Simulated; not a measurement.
Task: Db IV, 102 electrons, occupied as [Rn] 5f14 7s2 (not the ground configuration). All-electron calculation, scalar-relativistic Kohn-Sham, r2SCAN, spin-polarised, spherical densities, finite nucleus; meta-GGA in the generalised Kohn-Sham scheme; Fermi nuclear charge, rms radius 5.95 fm (estimated from 0.836 A^(1/3) + 0.57 fm). Program: a radial shooting solver on a logarithmic mesh with Libxc functionals. Some entries of the table are withheld. Estimate them.

| orbital | occ. | eigenvalue (eV) | r(max) (bohr) |
|---|---|---|---|
| 1s | 2 | -161828.0 | 0.006211 |
| 2s | 2 | -32005.69 | (1) |
| 2p | 6 | -25087.62 | 0.03476 |
| 3s | 2 | -8453.931 | 0.1111 |
| 3p | 6 | -6583.243 | 0.1175 |
| 3d | 10 | -5283.086 | 0.09694 |
| 4s | 2 | -2350.562 | 0.2463 |
| 4p | 6 | -1741.944 | 0.2700 |
| 4d | 10 | -1244.020 | (2) |
| 4f | 14 | -757.8750 | 0.2319 |
| 5s | 2 | -588.4321 | 0.4975 |
| 5p | 6 | -391.6744 | 0.5610 |
| 5d | 10 | -216.4727 | 0.6210 |
| 6s | 2 | -116.9998 | 1.024 |
| 6p | 6 | -68.6531 | 1.241 |
| 5f | 14 | -55.6091 | 0.7203 |
| 7s | 2 | -30.4461 | 2.386 |

Result: 
(1) 2s r(max) (bohr): 0.03878
(2) 4d r(max) (bohr): 0.2725

Cost: the run behind this took 0.32 s of wall time on one thread (processor not recorded).
